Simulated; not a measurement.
Reactions of C3H6Si (`[SiH3]C1C=C1`).

Calculated with an electronic-structure code (gas phase, PBE0-D4/def2-TZVP geometries, no zero-point term in ΔE). CCSD(T)/CBS adds triple-zeta CCSD(T) − MP2 to the extrapolated MP2 energy (def2 sets, frozen cores). This one scheme is used for every species, atoms too. Functionals use def2-TZVPP. No spin–orbit coupling; open shells (•) take unrestricted orbitals. Spin–orbit coupling would lower the free atoms: a little for C, Si. def2 core potentials past Kr. Bonds to I, Mg are less sure, by a few kJ/mol each and by 10 to 20 or more in all where they break to atoms, as the def2 sets lack core-valence functions. One conformer a species, not always the lowest.

```tsv
reaction	CCSD(T)/CBS(def2) (kcal/mol)
`[SiH3]C1C=C1` → `C=C=C[SiH3]`	-26.9
`[SiH3]C1C=C1` + `CS[Si]O` → `CS[Si]O[SiH3]` + `C1=CC1`	-24.1
`[SiH3]C1C=C1` → 3 C• + 6 H• + Si•	888.4
`[SiH3]C1C=C1` → `CC#C[SiH3]`	-34.9
`[SiH3]C1C=C1` + `[OH][Mg][Cl]` → `[SiH3][O][Mg][Cl]` + `C1=CC1`	?
`[SiH3]C1C=C1` + HCl → `ClC1C=C1` + SiH₄	6.8
`[SiH3]C1C=C1` → `[CH]1C=C1`• + `[SiH3]`•	?
`[SiH3]C1C=C1` + HI → `IC1C=C1` + SiH₄	?
`[SiH3]C1C=C1` → `C=C1C[SiH2]1`	-18.2
`[SiH3]C1C=C1` + `CS[SiH2]O` → `CS[SiH2]O[SiH3]` + `C1=CC1`	-27.1
```

Fill in the missing values. (An estimate is asked.)

The calculation gave: `[SiH3]C1C=C1` + `[OH][Mg][Cl]` → `[SiH3][O][Mg][Cl]` + `C1=CC1`: -31.1 kcal/mol; `[SiH3]C1C=C1` → `[CH]1C=C1`• + `[SiH3]`•: +87.9 kcal/mol; `[SiH3]C1C=C1` + HI → `IC1C=C1` + SiH₄: +3.0 kcal/mol.

Largest T1 diagnostic: 0.015, for `[SiH3]`•.

Wall times of runs on species here (2 to 13 atoms): PBE0-D4/def2-TZVPP single point (18 runs), 0.2 to 5.5 s each; PBE0-D4/def2-TZVP vibrational analysis (16 runs), 1.5 s to 3 min each. They ran on 2 to 4 threads of various AMD EPYC, Arm Neoverse and Intel Xeon processors (where recorded). Some hosts were shared, and the program was a development build.
